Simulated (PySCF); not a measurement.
**Electric field gradients and quadrupole coupling constants**

RuCp(CO)2(COMe), C9H8O3Ru (singlet state).
Cartesian coordinates in Å at the PBE0-D3(BJ)/def2-SVP level; atoms count from 1:
```
atom  x, y, z in Å
Ru1    0.3115    0.3705   -0.1067
C2    -0.6596    0.5445    1.9389
C3     0.4670    1.4360    1.9198
C4     1.6310    0.6568    1.7329
C5     1.2389   -0.7231    1.6448
C6    -0.1708   -0.7822    1.8038
H7    -1.6992    0.8304    2.0893
H8     0.4273    2.5192    2.0224
H9     2.6507    1.0341    1.6717
H10    1.9007   -1.5767    1.5133
H11   -0.7716   -1.6886    1.7663
C12    1.6176    0.3296   -1.4254
O13    2.4424    0.3185   -2.2232
C14   -0.6540    1.6403   -1.0486
O15   -1.2339    2.4744   -1.5863
C16   -0.5259   -1.2305   -1.1334
C17   -1.5537   -1.0014   -2.2185
O18   -0.1862   -2.3456   -0.8333
H19   -1.8762   -1.9633   -2.6433
H20   -2.4185   -0.4605   -1.8061
H21   -1.1240   -0.3662   -3.0080
```

Field gradients from the PBE0/pcSseg-1 (def2-TZVP on Ru) density (PySCF, non-relativistic but for the core potentials past Kr), principal values in atomic units, ordered |Vxx| ≤ |Vyy| ≤ |Vzz|:

| atom | Vxx | Vyy | Vzz |
| --- | --- | --- | --- |
| O13 | -0.0864 | -0.0971 | 0.1835 |
| O15 | -0.0814 | -0.1139 | 0.1953 |
| O18 | 0.4676 | 1.1567 | -1.6244 |

**Question.** Find the asymmetry η = (Vxx − Vyy)/Vzz and the couplings χ = eQV/h (234.96 MHz × Q in barn × V in au), with Q(17O) = −0.0256 b.

**Answer.** 
```
atom         environment  nucleus     η  χzz (MHz)  χxx (MHz)  χyy (MHz)
 O13  oxygen bonded to C      17O  0.06     -1.104      0.520      0.584
 O15  oxygen bonded to C      17O  0.17     -1.175      0.490      0.685
 O18  oxygen bonded to C      17O  0.42       9.77      -2.81      -6.96
```

**Question.** What is Vzz at O15 in SI units (1 au = 9.71736 × 10²¹ V/m²)?

**Answer.** 0.1953 au = 1.898 × 10²¹ V/m².

**Question.** And the gradient at the other heavy atoms, for which no coupling is worked out here?

**Answer.** 
```csv
atom,environment,Vzz (au),η
C2,"carbon bonded to 2 C, Ru and H",0.271,0.18
C3,"carbon bonded to 2 C, Ru and H",0.284,0.18
C4,"carbon bonded to 2 C, Ru and H",0.319,0.15
C5,"carbon bonded to 2 C, Ru and H",0.254,0.28
C6,"carbon bonded to 2 C, Ru and H",0.332,0.21
C12,carbon bonded to O and Ru,-0.703,0.12
C14,carbon bonded to O and Ru,-0.701,0.14
C16,"carbon bonded to C, O and Ru",0.561,0.20
C17,carbon bonded to C and 3 H,0.069,0.93
```

Were the hydrogens deuterons (Q(2H) = 0.00286 b), χzz would run from 195 kHz (H19 and H21) to 210 kHz (H7, H8 and H10).

Geometry: PBE0-D3(BJ)/def2-SVP; no solvent, vibrations or thermal averaging. Atoms past krypton carry effective core potentials; spin–orbit coupling is left out. The small basis limits the accuracy of the gradients.

Time and hardware: the PBE0/pcSseg-1 Ru:def2-TZVP NMR shielding run behind this (21 atoms in its input) needed 59 s of wall time on 2 threads of Intel Xeon 6975P-C, with a peak memory of 2.3 GiB. The host was shared with other jobs.
